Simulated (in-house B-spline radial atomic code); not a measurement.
## U28+: [Kr] 4d10 4f14 5s2 5p2

Computed with a B-spline radial code for spherical atoms: Dirac-Hartree-Fock, average of configuration, Fermi nucleus of rms radius 5.8571 fm.

Z_r = [3n² - l(l+1)]/(2<r>); Z_e = n√(-2ε); the last column is Slater's effective charge. Values are occupation-weighted means over j. An effective charge above Z reflects the relativistic contraction of the inner shells.

```
shell  electrons   ε (eV)  <r> (bohr)     Z_r    Z_e  Slater
   1s          2  -117220     0.01366  109.83  92.82   91.70
   2s          2   -22705     0.05651  106.17  81.70   87.85
   2p          6   -19341     0.05261   95.05  75.41   87.85
   3s          2  -6371.1      0.1469   91.92  64.92   80.75
   3p          6  -5408.3      0.1502   83.21  59.81   80.75
   3d         10  -4425.9      0.1382   75.99  54.11   70.85
   4s          2    -2202      0.3179   75.49  50.89   64.25
   4p          6  -1874.9      0.3389   67.87  46.96   64.25
   4d         10  -1501.6      0.3515   59.74  42.02   52.85
   4f         14  -1128.2      0.3427   52.52  36.43   41.45
   5s          2   -987.3      0.6228   60.22  42.59   35.75
   5p          2  -873.66      0.6713   54.37  40.07   35.75
```

The least bound orbital is 5p3/2 at -850.1 eV, and it is also the most diffuse (<r> = 0.6887 bohr).

Spin-orbit splittings of the orbital energies (j = l + 1/2 above j = l - 1/2 when positive): 2p 3834 eV, 3p 894.8 eV, 3d 180.5 eV, 4p 239.6 eV, 4d 44.89 eV, 4f 11.74 eV, 5p 70.63 eV.

For the 1s electron the small component carries 12.7 % of the norm, the zero-frequency Breit interaction raises the level by 510.1 eV, self-energy by 350 eV, and vacuum polarisation lowers it by 87.19 eV.

The density falls to 0.001 bohr⁻³ at 1.441 bohr; Σ<r²> = 6.6653 bohr² gives, by the non-relativistic formula and without the paramagnetism of open shells, a Langevin diamagnetic susceptibility of -5.279×10⁻⁶ cm³/mol.

Time and hardware: a run of the calculation behind this needed 0.86 s of wall time on one thread (processor not recorded).
